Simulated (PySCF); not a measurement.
## MI cations for M along the halogens

CCSD(T) with double-zeta basis sets in PySCF, for the lowest determinant that a PBE0 search found; no spin–orbit coupling. De refers to high-spin ground-configuration atoms (the charge goes to the atom of lower measured ionisation energy or higher electron affinity, which is not always the lowest computed limit).

| M | basis | reference, frozen orbitals | charged atom | state (unpaired electrons) | Re (Å) | ωe (cm⁻¹) | De (eV) |
| --- | --- | --- | --- | --- | --- | --- | --- |
| Cl | def2-SVP | UHF, 9 | I+ | doublet (π ↑) | 2.308 | 401 | 1.85 |
| Br | cc-pVDZ-PP | UHF, 8 | I+ | doublet (π ↑) | 2.444 | 285 | 1.92 |
| At | def2-SVP | UHF, 8 | At+ | doublet (π ↑) | 2.744 | 196 | n/a |

The shortest bond is that of ICl⁺ (2.308 Å), the longest that of AtI⁺ (2.744 Å).

The rows differ in basis set, which adds steps of its own.

Down a group the atoms grow and get heavier, so bonds lengthen and wavenumbers fall; this series shows no clear exception.

Correlated steps freeze the inner cores (8 to 9 orbitals); shallow outer-core shells are correlated. Correlated levels converge slowly with the basis: in double zeta they bind strong bonds too weakly, by up to about 1 eV, and carry superposition errors of some tenths. These are scalar-relativistic numbers at best; spin–orbit coupling would shift them, the dissociation energy most. For an ion De counts to the pair picked by the measured ionisation energies or electron affinities, which need not be the lowest pair at this level. The CCSD T1 diagnostic is raised in AtI⁺, a sign that a single reference may not be enough there. States were picked by a PBE0 search and need not be the measured ground states.
